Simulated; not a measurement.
C2H4FNOSi, SMILES O=C=N[SiH2]CF.

Geometry: B3LYP-D3(BJ)/def2-SVP. The structure was generated by enumeration, and PubChem lists no compound with its InChIKey, so it may never have been made. Other conformers were not sampled.

Two levels are set side by side: PBE/def2-TZVPD and CAM-B3LYP/def2-TZVPD. Energy differences of separate SCF runs at the same geometry; the states with an electron removed or added have multiplicity 2 and 2. Differences are taken from unrounded values.

| quantity | PBE |
|---|---|
| vertical ionisation energy (eV) | 9.99 |
| vertical singlet–triplet gap (eV) | 6.05 |

Q: These are the PBE values. What does CAM-B3LYP give? (The exact figures need the calculation; the answer reports its results.)

A: 
```
quantity                           CAM-B3LYP  PBE minus CAM-B3LYP
---------------------------------  ---------  -------------------
vertical ionisation energy (eV)        10.78                -0.79
vertical singlet–triplet gap (eV)       6.65                -0.60
```
